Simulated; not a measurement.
Values are calculated unless marked as measured or tabulated.
Minus the highest occupied eigenvalue as an estimate of the ionisation energy, Am80+ to Am94+. The LB94 potential has the -1/r tail that LDA and GGA lack but no energy functional. Level of theory: Dirac Kohn-Sham, LB94 model potential, spin-unpolarised, spherical densities, finite nucleus; open shells fill j = l - 1/2 first; Fermi nuclear charge, rms radius 5.9048 fm (a radial shooting solver on a logarithmic mesh with Libxc functionals).

species	configuration	HOMO	-e(HOMO) (eV)	<r> (bohr)	IE, NIST (eV)	kind
Am80+	[Ne] 3s2 3p3	3p3/2	11006.7	0.138	11000	theory
Am81+	[Ne] 3s2 3p2	3p1/2	12445.2	0.122	12400	theory
Am82+	[Ne] 3s2 3p1	3p1/2	12640.5	0.121	12600	theory
Am83+	[Ne] 3s2	3s1/2	13062.0	0.130	13000	theory
Am84+	[Ne] 3s1	3s1/2	13244.4	0.129	13190	theory
Am85+	[Ne]	2p3/2	27099	0.0529	27110	theory
Am86+	[He] 2s2 2p5	2p3/2	27548	0.0527	27550	theory
Am87+	[He] 2s2 2p4	2p3/2	28000	0.0524	28040	theory
Am88+	[He] 2s2 2p3	2p3/2	28454	0.0521	28500	theory
Am89+	[He] 2s2 2p2	2p1/2	33765	0.0419	33700	theory
Am90+	[He] 2s2 2p1	2p1/2	34332	0.0416	34300	theory
Am91+	[He] 2s2	2s1/2	35165	0.0519	35100	theory
Am92+	[He] 2s1	2s1/2	35612	0.0517	35549	theory
Am93+	[He]	1s1/2	140224	0.0129	139770	theory
Am94+	1s1	1s1/2	141998	0.0129	142154	theory

Reference values: NIST Atomic Spectra Database (exp. = measured, semi-emp. = semi-empirical, theory = theoretical value adopted there). Spin polarisation and multiplet splitting are left out.

Beside tabulated values, note that spin-unpolarised runs miss the spin-polarisation part of the exchange energy of open shells.

Timing: 15 timed runs behind this took 0.01 to 0.04 s of wall time each (median 0.02 s), on one thread (processor not recorded).
